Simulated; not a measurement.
Reactions of CH6FNSi2 (`N[Si]1(F)C[SiH2]1`).

Computed with an electronic-structure code on PBE0-D4/def2-TZVP structures; ΔE is electronic, products minus reactants. CCSD(T)/CBS adds triple-zeta CCSD(T) − MP2 to the extrapolated MP2 energy (def2 sets, frozen cores). This one scheme is used for every species. Functionals use def2-TZVPP. B3LYP here is the variant with VWN-RPA as its local correlation; programs differ in this. Elements past krypton have def2 core potentials. For Sb outer-core shells are correlated without core-valence functions, which leaves a few kJ/mol of doubt a bond. One conformer a species, not always the lowest. Close contacts that the SMILES don't draw, and that count in the energies: H···Si 1.64 Å in `F[Si]1([SiH3])C[SiH2]1`.

```
                                                                                 reaction  CCSD(T)/CBS(def2) (kJ/mol)
                                   `N[Si]1(F)C[SiH2]1` + HCl → `F[Si]1(Cl)C[SiH2]1` + NH₃                           ?
                          `N[Si]1(F)C[SiH2]1` + `[AlH3]` → `F[Si]1([AlH2])C[SiH2]1` + NH₃                          -2
`N[Si]1(F)C[SiH2]1` + `[SiH3][SbH][SiH3]` → `F[Si]1([SiH3])C[SiH2]1` + `[NH2][SbH][SiH3]`                           ?
                              `N[Si]1(F)C[SiH2]1` + SiH₄ → `F[Si]1([SiH3])C[SiH2]1` + NH₃                          79
                                       `N[Si]1(F)C[SiH2]1` + H₂ → `N[SiH]1C[SiH2]1` + H–F                         120
            `N[Si]1(F)C[SiH2]1` + `CB(Cl)[SiH2]O` → `F[Si]1(Cl)C[SiH2]1` + `CB(N)[SiH2]O`                         -72
```

Q: Fill in the missing values. (Best estimate.)

A: The calculation gave: `N[Si]1(F)C[SiH2]1` + HCl → `F[Si]1(Cl)C[SiH2]1` + NH₃: -37.0 kJ/mol; `N[Si]1(F)C[SiH2]1` + `[SiH3][SbH][SiH3]` → `F[Si]1([SiH3])C[SiH2]1` + `[NH2][SbH][SiH3]`: +151.4 kJ/mol.

Largest T1 diagnostic: 0.015, for `F[Si]1([SiH3])C[SiH2]1`.

Wall times of runs on species here (2 to 13 atoms): PBE0-D4/def2-TZVPP single point (15 runs), 0.05 to 6 s each; PBE0-D4/def2-TZVP vibrational analysis (11 runs), 0.15 s to 4.4 min each; PBE0-D4/def2-TZVP relaxation (15 runs), 0.15 to 63 s each; CCSD(T)/def2-TZVPP single point (15 runs), 0.1 s to 3.9 min each. They ran on 2 to 4 threads of various AMD EPYC, Arm Neoverse and Intel Xeon processors (where recorded). Some hosts were shared with other jobs. The program was a development build.
